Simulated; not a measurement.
The numbers below are computed, except where a source is named.
Th I, 90 electrons, occupied as [Rn] 6d2 7s2. Level of theory: scalar-relativistic Kohn-Sham, Slater X-alpha with alpha = 0.597, spin-unpolarised, spherical densities, finite nucleus; Fermi nuclear charge, rms radius 5.7848 fm (a radial shooting solver on a logarithmic mesh with Libxc functionals).

Radial electron density D(r) = 4 pi r^2 rho(r):

r (bohr),D(r) (e/bohr)
0.001715,38.88
0.002362,56.01
0.003279,77.69
0.004516,100.5
0.006219,119.8
0.008564,128.8
0.01179,124.3
0.01624,114.5
0.02237,120.0
0.0308,150.5
0.04242,175.3
0.05841,157.3
0.08044,139.0
0.1117,164.9
0.1538,144.8
0.2118,100.9
0.2916,118.4
0.4016,87.16
0.5531,42.96
0.7617,33.34
1.049,18.15
1.445,9.592
1.989,5.607
2.762,2.411
3.803,1.180
5.237,0.4926
7.212,0.1085
9.932,0.01030
13.68,0.0003731

D(r) has 4 maxima, at r = 0.00898, 0.0438, 0.122, 0.304 bohr, and minima at 0.0179, 0.0773, 0.217 bohr, inside which lie 1.84, 10.87, 30.13 electrons.

Time and hardware: the run behind this took 0.2 s on one thread (processor not recorded).
